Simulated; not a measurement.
The gradient vanishes at this geometry of [YH2]+ (point group D∞h).

```xyz
3

Y      0.0000     0.0000     0.0000
H      0.0000     0.0000     2.0026
H      0.0000     0.0000    -2.0026
```
Charge +1, spin multiplicity 1.

### Question
A frequency calculation with PBE-D3(BJ)/def2-TZVP with def2 ECPs, restricted as run follows. What does it show?

### Answer
Saddle of order 2, 1300i, 1300i cm⁻¹. Harmonic wavenumbers (cm⁻¹): 1300i, 1300i, 1269, 1587. The lowest imaginary mode moves mainly H2, H3. Stepping along it and relaxing lowers the energy by 143.4 kJ/mol: the bonds are kept, in a shape that is bent, 105° (that point against this one: H–Y 1.89 against 2.00 Å; sorted bond angles differing by up to 75°), and the point group is then C2v (minimum). The finite-difference Hessian keeps the D3 coordination weights fixed.
